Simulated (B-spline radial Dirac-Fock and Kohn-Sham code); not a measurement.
# Magnetic form factor of the 3d shell of Rn⁶⁰⁺

System: the Rn⁶⁰⁺ ion, configuration [Ar] 3d8.

Input file task.json (cfg lists n, l and occupation; rrms is the nuclear radius in fm):

```json
{"items": [{
  "Z": 86,
  "q": 60,
  "cfg": [[1, 0, 2], [2, 0, 2], [2, 1, 6], [3, 0, 2], [3, 1, 6], [3, 2, 8]],
  "A": 222,
  "rrms": 5.6915,
  "do": ["scatter"],
  "s": [0.0, 0.05, 0.1, 0.15, 0.2, 0.25, 0.3, 0.35, 0.4, 0.45, 0.5, 0.6, 0.7, 0.8, 0.9, 1.0, 1.1, 1.2, 1.4, 1.6, 1.8, 2.0, 2.5, 3.0, 3.5, 4.0, 5.0, 6.0],
  "pz": [0, 0.1, 0.14, 0.19, 0.27, 0.38, 0.53, 0.74, 1.0, 1.4, 2.0, 2.8, 3.9, 5.4, 7.5, 11.0, 15.0, 20.0, 29.0, 40.0, 56.0],
  "hv_scatter": [1000, 5000, 10000, 17479.3, 20000, 200000, 500000, 1000000]
}]}
```

Run with: `python xray_run.py task.json out`

Level of theory: configuration-average Dirac-Fock orbitals; a B-spline atomic structure program. ⟨j_K⟩ is the integral of the 3d radial density with the spherical Bessel function j_K(4πsr), s = sin θ/λ.

```
s (Å⁻¹)    ⟨j0⟩    ⟨j2⟩    ⟨j4⟩
      0  1.0000  0.0000  0.0000
   0.05  0.9996  0.0002  0.0000
    0.1  0.9982  0.0007  0.0000
   0.15  0.9960  0.0016  0.0000
    0.2  0.9930  0.0028  0.0000
   0.25  0.9890  0.0044  0.0000
    0.3  0.9843  0.0063  0.0000
   0.35  0.9786  0.0085  0.0000
    0.4  0.9722  0.0111  0.0001
   0.45  0.9649  0.0139  0.0001
    0.5  0.9569  0.0171  0.0001
    0.6  0.9385  0.0242  0.0002
    0.7  0.9173  0.0325  0.0005
    0.8  0.8934  0.0416  0.0008
    0.9  0.8670  0.0516  0.0012
      1  0.8385  0.0622  0.0018
    1.1  0.8080  0.0733  0.0025
    1.2  0.7760  0.0848  0.0035
    1.4  0.7080  0.1082  0.0061
    1.6  0.6369  0.1314  0.0096
```

Radial moments of the shell: ⟨r²⟩ = 0.02392, ⟨r⁴⟩ = 0.0009650, ⟨r⁶⟩ = 5.898e-05 in powers of bohr.

Values without a named source are computed, but for edge energies of neutral atoms, which are taken from tables.
